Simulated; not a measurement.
Results of a calculation; reference values are marked as such.
Kinetic energies: the exact non-interacting value of the Kohn-Sham orbitals and orbital-free approximations, as 100 (|E| - |E exact|)/|E exact|, negative where the magnitude is too small. Species: Ge3+ [Ar] 3d10 4s1; O+ [He] 2s2 2p3; Md91+ [Ne]; Cm+ [Rn] 5f7 7s2. Level of theory: non-relativistic Kohn-Sham, exchange-only PBE, spin-polarised, spherical densities, point nucleus (a radial shooting solver on a logarithmic mesh with Libxc functionals). Every spin shell is full or empty, so the densities are truly spherical. Functionals are evaluated on that one density, not self-consistently.

exact (hartree): Ge3+ 2073.12; O+ 74.3108; Md91+ 19529.8; Cm+ 28390.9
Thomas-Fermi: Ge3+ -6.18; O+ -8.94; Md91+ -5.79; Cm+ -4.34
von Weizsacker: Ge3+ -51.66; O+ -21.36; Md91+ -45.42; Cm+ -66.71
TF + vW: Ge3+ +42.16; O+ +69.70; Md91+ +48.79; Cm+ +28.96
TF + vW/9: Ge3+ -0.81; O+ -0.20; Md91+ +0.28; Cm+ -0.64
TF + vW/5: Ge3+ +3.49; O+ +6.79; Md91+ +5.13; Cm+ +2.32
LC94: Ge3+ -0.05; O+ +0.13; Md91+ +0.91; Cm+ +0.04
APBEK: Ge3+ +0.03; O+ +0.21; Md91+ +0.96; Cm+ +0.06
revAPBEK: Ge3+ +0.26; O+ +0.81; Md91+ +1.26; Cm+ +0.18
Thakkar: Ge3+ -0.52; O+ +0.17; Md91+ +0.52; Cm+ -0.81
Pearson: Ge3+ -1.22; O+ -2.98; Md91+ -0.63; Cm+ -0.77
LKT: Ge3+ +22.84; O+ +43.34; Md91+ +28.13; Cm+ +14.87
DePristo-Kress: Ge3+ -0.15; O+ -0.62; Md91+ +0.94; Cm+ -0.19
Ernzerhof: Ge3+ -0.43; O+ +1.18; Md91+ +1.08; Cm+ -0.45

Time and hardware: 4 timed runs behind this needed 0.08 to 0.36 s of wall time each, on one thread (processor not recorded).
